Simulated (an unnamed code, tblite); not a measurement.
Cost and result up the ladder for CrCl octafluoroporphyrin (C₂₀H₄ClCrF₈N₄) (38 atoms). Charge 0, multiplicity 4. Geometry: PBE-D4/def2-SVP.

```xyz
38

F    -1.371    5.020    1.720
C    -1.488    3.882    1.043
C    -2.463    3.505    0.152
F    -3.531    4.184   -0.256
C    -2.130    2.172   -0.296
C    -2.883    1.450   -1.220
C    -2.567    0.163   -1.650
N    -1.483   -0.590   -1.245
C    -1.552   -1.784   -1.936
C    -0.647   -2.839   -1.850
C     0.482   -2.836   -1.032
N     0.880   -1.812   -0.195
C     2.053   -2.228    0.404
C     2.815   -1.499    1.315
C     2.489   -0.220    1.759
N     1.387    0.521    1.378
C     1.474    1.727    2.046
C     0.578    2.789    1.946
C    -0.559    2.780    1.140
N    -0.975    1.743    0.328
C     2.650    1.739    2.886
F     2.999    2.756    3.667
C     3.280    0.531    2.708
F     4.395    0.080    3.273
C     2.391   -3.557   -0.051
F     3.457   -4.238    0.359
C     1.416   -3.935   -0.942
F     1.296   -5.074   -1.615
C    -2.724   -1.793   -2.782
F    -3.075   -2.813   -3.559
C    -3.353   -0.585   -2.605
F    -4.471   -0.135   -3.166
H    -3.782    1.925   -1.634
H    -0.834   -3.730   -2.464
H     3.730   -1.963    1.708
H     0.781    3.691    2.540
Cr    0.082    0.060   -0.115
Cl    1.253    0.914   -1.758
```

The unnamed code on 2 threads of AMD EPYC 7R13 on a shared host and a share (18 GiB) of an NVIDIA H100 80GB HBM3; xTB runs through tblite. Times are rough, summed over both states, and most runs start from the orbitals of an earlier one. PBE0-D4/def2-SVP serves as the yardstick here, not as an exact answer. The other state is a quintet, and no other spin of it was run.

The xTB rows come from tblite. Single mean-field runs in def2-SVP are fitted with def2-universal-jkfit. HOMO above LUMO, or a gap near zero within one spin, warns that the state may not be the lowest or that an electron is smeared out.

Raw xTB energies of ions are shifted by several eV, and xTB has no spin-polarisation term.

| level | functions | wall time | vertical IE (eV) | difference from PBE0-D4/def2-SVP (eV) | remarks |
| --- | --- | --- | --- | --- | --- |
| GFN2-xTB | 150 | – | 13.26 | 5.33 | – |
| GFN1-xTB | 154 | – | 13.82 | 5.89 | – |
| BLYP-D4/def2-SVP | 517 | 15 s | 7.40 | -0.53 | gap within one spin near zero (+1 quintet), lower spin may lie lower (+1 quintet) |
| PBE-D4/def2-SVP | 517 | 15 s | 7.60 | -0.33 | gap within one spin near zero (+1 quintet), lower spin may lie lower (+1 quintet) |
| revPBE-D4/def2-SVP | 517 | 17 s | 7.60 | -0.34 | gap within one spin near zero (+1 quintet), lower spin may lie lower (+1 quintet) |
| r2SCAN-D4/def2-SVP (with forces) | 517 | 21 s | 7.79 | -0.14 | – |
| PBE0-D4/def2-SVP (with forces) | 517 | 23 s | 7.93 | 0.00 | – |
| ωB97M-V/def2-SVP | 517 | 43 s | 7.65 | -0.28 | spin-contaminated (⟨S²⟩ 6.18) (+1 quintet) |
